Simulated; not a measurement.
Values are calculated unless marked as measured or tabulated.
Tb, 65 electrons, occupied as [Xe] 4f9 6s2 (the NIST ground configuration). Code: a radial shooting solver on a logarithmic mesh with Libxc functionals. Model: Dirac Kohn-Sham, PBE, spin-unpolarised, spherical densities, point nucleus; open shells are shared between the two j in proportion to 2j + 1; speed of light set to 102.777 atomic units (0.75 times the physical value, a model run).

Spin-orbit splittings of the eigenvalues, e(l+1/2) - e(l-1/2), with zeta = 2 splitting/(2l+1) and mean radii in bohr:

shell	occ.	splitting (eV)	zeta (eV)	<r> j=l-1/2	<r> j=l+1/2
2p	6	1519	1012	0.06882	0.08187
3p	6	316.2	210.8	0.2140	0.2391
3d	10	59.90	23.96	0.2115	0.2189
4p	6	71.16	47.44	0.5207	0.5774
4d	10	11.10	4.440	0.6125	0.6318
4f	9	1.277	0.3647	0.9460	1.020
5p	6	9.342	6.228	1.396	1.595

Run time: the run behind this took 0.54 s (wall time) on one thread of Arm Neoverse N1. The host was shared with other jobs.
